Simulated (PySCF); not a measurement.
GeI, charge +1, singlet, at a GFN2-xTB geometry (a state made from the parent by changing its charge) (core potentials on I); M062X/def2-SVP, C-PCM(2-propanol) (PySCF).

PySCF was given this input:
```python
from pyscf import gto, scf, dft, solvent

mol = gto.Mole()
mol.atom = '''
    Ge   -0.000000   -0.000000   -1.525122
    I     0.000000    0.000000    0.920829
'''
mol.basis = 'def2-svp'
mol.ecp = {'I': 'def2-svp'}
mol.charge = 1
mol.spin = 0
mol.verbose = 4
mol.build()

mf = dft.RKS(mol)
mf.xc = 'm062x'
mf = mf.PCM()
mf.with_solvent.method = 'C-PCM'
mf.with_solvent.eps = 19.264
mf.kernel()
```

### Question
Write the output that PySCF gives for this input, abridged.

### Answer

```
PySCF version 2.14.0

[INPUT] verbose = 4
[INPUT] num. atoms = 2
[INPUT] num. electrons = 56
[INPUT] charge = 1
[INPUT] spin (= nelec alpha-beta = 2S) = 0
[INPUT] symmetry False subgroup None
[INPUT] Mole.unit = angstrom
[INPUT] Symbol           X                Y                Z      unit          X                Y                Z       unit  Magmom
[INPUT]  1 Ge     0.000000000000   0.000000000000  -1.525122000000 AA    0.000000000000   0.000000000000  -2.882062886549 Bohr   0.0
[INPUT]  2 I      0.000000000000   0.000000000000   0.920829000000 AA    0.000000000000   0.000000000000   1.740114617557 Bohr   0.0

nuclear repulsion = 173.078597541815
number of shells = 22
number of NR pGTOs = 135
number of NR cGTOs = 58
basis = def2-svp
ecp = {'I': 'def2-svp'}

******** <class 'pyscf.solvent._attach_solvent.PCMRKS'> ********
method = PCMRKS
initial guess = minao
damping factor = 0
level_shift factor = 0
DIIS = <class 'pyscf.scf.diis.CDIIS'>
diis_start_cycle = 1
diis_space = 8
diis_damp = 0
SCF conv_tol = 1e-09
SCF conv_tol_grad = None
SCF max_cycles = 50
direct_scf = True
direct_scf_tol = 1e-13
XC library pyscf.dft.libxc version 7.1.2
    S. Lehtola, C. Steigemann, M. J. T. Oliveira, and M. A. L. Marques,  SoftwareX 7, 1–5 (2018)
XC functionals = m062x
    Y. Zhao and D. G. Truhlar,  Theor. Chem. Acc. 120, 215 (2008)
    Y. Zhao and D. G. Truhlar,  Theor. Chem. Acc. 120, 215 (2008)
radial grids:
    Treutler-Ahlrichs [JCP 102, 346 (1995); DOI:10.1063/1.469408] (M4) radial grids

becke partition: Becke, JCP 88, 2547 (1988); DOI:10.1063/1.454033
pruning grids: <function nwchem_prune>
grids dens level: 3
symmetrized grids: False
atomic radii adjust function: <function treutler_atomic_radii_adjust>
small_rho_cutoff = 0
******** <class 'pyscf.solvent.pcm.PCM'> (In testing) ********

WARN: PCM is an experimental feature. It is still in testing.
Features and APIs may be changed in the future.

lebedev_order = 29 (302 grids per sphere)
eps = 19.264
frozen = False
Set gradient conv threshold to 3.16228e-05
Initial guess from minao.
tot grids = 42600
PCM E_diel = -0.297297115801297
Solvent Energy = -0.297297115801297
init E= -2342.76229787936
  HOMO = -0.530621999871826  LUMO = -0.219714496287893  gap/eV = 8.46022
PCM E_diel = -0.181551997174581
Solvent Energy = -0.181551997174581
cycle= 1 E= -2372.77001099414  delta_E=  -30  |g|= 2.66  |ddm|= 8.15
  HOMO = -0.217482193561007  LUMO = -0.0463639688628564  gap/eV = 4.65636
PCM E_diel = -0.822134273237479
Solvent Energy = -0.822134273237479
cycle= 2 E= -2371.32249465258  delta_E= 1.45  |g|= 2.67  |ddm|= 7.18
  HOMO = -0.294105983118634  LUMO = -0.0628881617039601  gap/eV = 6.29176
PCM E_diel = -0.141795133283333
Solvent Energy = -0.141795133283333
cycle= 3 E= -2373.97496540094  delta_E= -2.65  |g|= 0.79  |ddm|= 4.66
  HOMO = -0.363977733613985  LUMO = -0.144947456377073  gap/eV = 5.96012
PCM E_diel = -0.0951386062887893
Solvent Energy = -0.0951386062887893
cycle= 4 E= -2374.18496948012  delta_E= -0.21  |g|= 0.212  |ddm|= 1.51
  HOMO = -0.372867616765266  LUMO = -0.137737332380134  gap/eV = 6.39822
PCM E_diel = -0.0913262278543496
Solvent Energy = -0.0913262278543496
cycle= 5 E= -2374.19298883694  delta_E= -0.00802  |g|= 0.0689  |ddm|= 0.357
  HOMO = -0.388874473331056  LUMO = -0.129411843091693  gap/eV = 7.06034
PCM E_diel = -0.0925843823763513
Solvent Energy = -0.0925843823763513
cycle= 6 E= -2374.19444466046  delta_E= -0.00146  |g|= 0.0119  |ddm|= 0.101
  HOMO = -0.389849539511228  LUMO = -0.129119706842821  gap/eV = 7.09482
PCM E_diel = -0.092475398373131
Solvent Energy = -0.092475398373131
cycle= 7 E= -2374.1945154759  delta_E= -7.08e-05  |g|= 0.00371  |ddm|= 0.0275
  HOMO = -0.389388494872319  LUMO = -0.128489344571726  gap/eV = 7.09943
PCM E_diel = -0.0926214014833131
Solvent Energy = -0.0926214014833131
cycle= 8 E= -2374.19452610342  delta_E= -1.06e-05  |g|= 0.00129  |ddm|= 0.0136
  HOMO = -0.389392411444361  LUMO = -0.128714467438756  gap/eV = 7.09341
PCM E_diel = -0.0925777838411878
Solvent Energy = -0.0925777838411878
cycle= 9 E= -2374.19452728402  delta_E= -1.18e-06  |g|= 0.000172  |ddm|= 0.00395
  HOMO = -0.389395577342481  LUMO = -0.128712450379579  gap/eV = 7.09355
PCM E_diel = -0.0925772771418074
Solvent Energy = -0.0925772771418074
cycle= 10 E= -2374.19452732549  delta_E= -4.15e-08  |g|= 2.83e-05  |ddm|= 0.000936
  HOMO = -0.389393636443628  LUMO = -0.128711597652181  gap/eV = 7.09352
PCM E_diel = -0.0925770192807241
Solvent Energy = -0.0925770192807241
cycle= 11 E= -2374.19452732614  delta_E= -6.48e-10  |g|= 2.62e-06  |ddm|= 0.000101
  HOMO = -0.389393318507452  LUMO = -0.128712136032725  gap/eV = 7.09350
PCM E_diel = -0.0925769784190085
Solvent Energy = -0.0925769784190085
Extra cycle  E= -2374.19452732614  delta_E= -2.27e-12  |g|= 1.26e-06  |ddm|= 8.79e-06
converged SCF energy = -2374.19452732614
```
